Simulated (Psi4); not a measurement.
The Psi4 input:
```
memory 2 GB

molecule {
1 4
B    -0.00000000   -0.00000000   -1.22002676
Cl    0.00000000    0.00000000    0.35883140
}

set {
  basis cc-pvdz
  reference uks
}

energy('tpss')
print_variables()
```

Problem. Predict the number of basis functions from Psi4 with TPSS/cc-pVDZ.

Solution. 32

Problem. Estimate the nuclear repulsion energy that TPSS/cc-pVDZ returns for this input.

Solution. 28.4890 Eh

Problem. Predict the <S^2> from TPSS/cc-pVDZ.

Solution. 3.754

Problem. Estimate the total energy that TPSS/cc-pVDZ returns for this input.

Solution. -484.4222 Eh

These values belong to the state on which the SCF converged, which isn't shown to be the lowest.
